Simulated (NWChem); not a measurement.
|  | SMILES | formula | geometry optimised at |
|---|---|---|---|
| A | N#CC[SiH2]N | C2H6N2Si | PBE0/def2-SVP |
| B | [OH][Ge@@H]([SiH3])[Cl] | GeSiH5OCl | PBE0/def2-SVP |
| C | C[N+]#[C-]->[Cu][F] | C2H3CuFN | PBE0/def2-SVP |
| D | O[SiH2][Si@@H](O)Cl | Si2H5O2Cl | PBE0/def2-SVP |

### Question
Rank by vertical ionisation energy (ΔSCF), lowest first, as NWChem gives it at BHandHLYP/6-31G*. Flexible species stand in one conformer each, which need not be the lowest.

### Answer
C (7.69 eV), A (9.79 eV), D (10.23 eV), B (10.44 eV)
